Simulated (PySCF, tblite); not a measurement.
Isomers of C8H15PS. Computed with GFN2-xTB (tblite): harmonic, unscaled wavenumbers at the GFN2-xTB geometry, gas phase. Errors from tens to a few hundred cm⁻¹ against measured bands are possible. One conformer each.

Electronic energies: PBE0-D3(BJ)/def2-SVP at its own geometries (PySCF, gas phase).

```csv
SMILES,"electronic energy, lowest = 0 (kJ/mol)"
C=C[P@](C)(=S)C1CCCC1,28.2
C=C[P@](=S)(/C=C\C)C(C)C,117.7
C=CP1(=CC)CCSCC1,286.2
CC(C)C1=CC[P@](C)(=S)C1,0.0
C=C[P@@](=S)(C(=C)C)C(C)C,118.6
CC(C)CP1(=S)CC=CC1,13.3
```

Q: How do GFN2-xTB zero-point energies change the relative energies?

A: 
```csv
SMILES,ZPE (kJ/mol),of it from modes above 1550 cm⁻¹,electronic (kJ/mol),"with ZPE, lowest = 0 (kJ/mol)",lowest mode (cm⁻¹),rings
CC(C)C1=CC[P@](C)(=S)C1,548.2,279.4,0.0,0.0,40,1
CC(C)CP1(=S)CC=CC1,550.2,278.7,13.3,15.4,35,1
C=C[P@](C)(=S)C1CCCC1,550.4,279.1,28.2,30.5,29,1
C=C[P@](=S)(/C=C\C)C(C)C,540.4,290.8,117.7,109.9,45,0
C=C[P@@](=S)(C(=C)C)C(C)C,539.8,291.8,118.6,110.2,35,0
C=CP1(=CC)CCSCC1,538.5,277.0,286.2,276.5,72,1
```

The zero-point energies span 11.9 kJ/mol, from `C=CP1(=CC)CCSCC1` to `C=C[P@](C)(=S)C1CCCC1`. The order is unchanged.

Q: And how do the electronic energies of GFN2-xTB itself compare?

A: `CC(C)C1=CC[P@](C)(=S)C1` 0.0; `CC(C)CP1(=S)CC=CC1` 14.3; `C=C[P@](C)(=S)C1CCCC1` 36.0; `C=C[P@](=S)(/C=C\C)C(C)C` 141.9; `C=C[P@@](=S)(C(=C)C)C(C)C` 144.7; `C=CP1(=CC)CCSCC1` 315.1 kJ/mol, lowest = 0. Against the energies above, taken from the same isomer `CC(C)C1=CC[P@](C)(=S)C1`, the largest difference is 28.9 kJ/mol. The two levels were optimised apart and needn't hold the same conformer.

Q: What do entropy and thermal enthalpy add at 298.15 K and 1 bar (rigid rotor, harmonic oscillator, one conformer each)?

A: 
```csv
SMILES,point group,symmetry number,S (J/(mol K)),H − H(0) (kJ/mol),ZPE + H − H(0) − TS (kJ/mol)
CC(C)C1=CC[P@](C)(=S)C1,C1,1,465.5,35.90,445.3
CC(C)CP1(=S)CC=CC1,C1,1,459.1,34.75,448.1
C=C[P@](C)(=S)C1CCCC1,C1,1,471.1,35.49,445.4
C=C[P@](=S)(/C=C\C)C(C)C,C1,1,495.6,39.93,432.5
C=C[P@@](=S)(C(=C)C)C(C)C,C1,1,500.6,40.32,430.8
C=CP1(=CC)CCSCC1,C1,1,459.1,35.92,437.5
```

Wall times with 25 atoms in the input, where recorded: PBE0-D3(BJ)/def2-SVP geometry optimisation in PySCF (6 runs), 2.3 to 7.2 min each. They ran on one thread of various Arm Neoverse and Intel Xeon processors (where recorded). Some hosts were shared with other jobs, which can slow a run.
